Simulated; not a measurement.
Values are calculated unless marked as measured or tabulated.
All-electron atom: the tantalum ion Ta2+ in [Xe] 4f14 5d3.

Code: a radial shooting solver on a logarithmic mesh with Libxc functionals. Model: Dirac Kohn-Sham, PBEsol, spin-unpolarised, spherical densities, finite nucleus; open shells are shared between the two j in proportion to 2j + 1; Fermi nuclear charge, rms radius 5.3507 fm.

Energy parts (eV):
part                       energy
total                  -424989.44
kinetic                 476829.56
electron-nucleus      -1058814.61
Hartree                 165491.67
exchange-correlation     -8496.06

Orbitals (lengths in bohr, moments of r in powers of bohr; r(90%) holds 90 % of the orbital's charge):
orbital  occ.  eigenvalue (eV)       <r^4>  r(90%)      <r>  small-component weight
1s1/2       2        -67244.75   6.216e-07  0.0340  0.01867                7.55e-02
2s1/2       2        -11559.56  0.00009350   0.122  0.07837                1.71e-02
2p1/2       2        -11051.41  0.00005643   0.108  0.06488                1.72e-02
2p3/2       4        -9782.004  0.00008127   0.118  0.07272                1.55e-02
3s1/2       2        -2659.718    0.003470   0.301   0.2044                5.60e-03
3p1/2       2        -2433.221    0.003069   0.292   0.1943                5.55e-03
3p3/2       4        -2159.981    0.004022   0.313   0.2089                5.08e-03
3d3/2       4        -1776.326    0.002744   0.285   0.1830                4.97e-03
3d5/2       6        -1716.787    0.002981   0.291   0.1875                4.84e-03
4s1/2       2        -554.2892     0.08237   0.660   0.4588                1.84e-03
4p1/2       2        -460.8493     0.09043   0.676   0.4645                1.75e-03
4p3/2       4        -397.8459      0.1189   0.724   0.4977                1.57e-03
4d3/2       4        -244.0404      0.1556   0.776   0.5166                1.38e-03
4d5/2       6        -232.4645      0.1699   0.793   0.5281                1.33e-03
5s1/2       2         -88.3717       2.755    1.59    1.101                3.98e-04
5p1/2       2         -61.2790       4.379    1.78    1.219                3.24e-04
5p3/2       4         -52.4913       6.129    1.94    1.324                2.76e-04
4f5/2       6         -41.3208      0.6528    1.06   0.6337                9.13e-04
4f7/2       8         -39.3372      0.7099    1.08   0.6446                8.92e-04
5d3/2     1.2         -18.7442       35.77    3.02    1.947                1.26e-04
5d5/2     1.8         -18.0382       40.25    3.12    2.006                1.19e-04

The highest occupied level is 5d5/2 at -18.038 eV. Summed over all electrons, <r^2> = 41.35 bohr^2, which gives a Langevin (diamagnetic) susceptibility term of -32.7 x 10^-6 cm^3/mol.

Run on one thread of a shared host, so times are rough (Arm Neoverse N1): 0.23 s of CPU time, 0.23 s wall, 16 iterations on 2254 mesh points.
